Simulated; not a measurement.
Consider the redistribution: `[F][Sn]([F])([F])[GeH3]` + `CBN(C)C` → `C[N](C)[Sn]([F])([F])[F]` + `C[BH][GeH3]`.

Isolated molecules relaxed with PBE0-D4/def2-TZVP; ΔE leaves out vibrations. CCSD(T)/CBS adds triple-zeta CCSD(T) − MP2 to the extrapolated MP2 energy (def2 sets, frozen cores). DFT in def2-TZVPP. Elements past krypton have def2 core potentials. For Ge, Sn outer-core shells are correlated without core-valence functions, which leaves a few kJ/mol of doubt a bond. Scalar relativity is left out up to krypton. One conformer a species, not always the lowest.

**Question.** Is it downhill or uphill in electronic energy at CCSD(T)/CBS, and by how much? (An estimate is asked.)

**Answer.** Computed: Uphill: ΔE = +222.1 kJ/mol.

**Question.** What do these levels give: LDA (SPW92), B97M-V, r2SCAN0-D4, CAM-B3LYP-D4, ωB97M-V, PBE-QIDH, PBE, PBE0, LC-ωPBE, CCSD/def2-TZVPP, HF/CBS(def2), CCSD/CBS(def2)? (Best estimate.)

**Answer.** The program gave: LDA (SPW92) 253.3, B97M-V 224.5, r2SCAN0-D4 234.5, CAM-B3LYP-D4 237.8, ωB97M-V 233.6, PBE-QIDH 230.7, PBE 237.4, PBE0 236.5, LC-ωPBE 227.8, CCSD/def2-TZVPP 221.8, HF/CBS(def2) 223.1, CCSD/CBS(def2) 222.6 kJ/mol.

Largest T1 diagnostic among the species: 0.014.

At CCSD(T), def2-SVP lies +16.0 kJ/mol from the extrapolated value and def2-TZVPP −0.8 kJ/mol. Leaving LDA and LC-ωPBE aside and taking each functional with its dispersion term where it has one, the values spread over 13.3 kJ/mol, from B97M-V to CAM-B3LYP-D4. LDA lies +15.9 kJ/mol from PBE without D4.

Wall times of runs on species here (8 to 15 atoms): PBE0-D4/def2-TZVPP single point (4 runs), 2.9 to 10 s each on 2 to 4 threads, plus one NVIDIA H100 GPU for one of the runs; PBE0-D4/def2-TZVP vibrational analysis (4 runs), 89 s to 2.3 min each on 2 to 4 threads, plus one NVIDIA H100 GPU for 2 of the runs. The processor was AMD EPYC 7R13 (where recorded). Some hosts and some GPUs were shared with other jobs. The program was a development build.
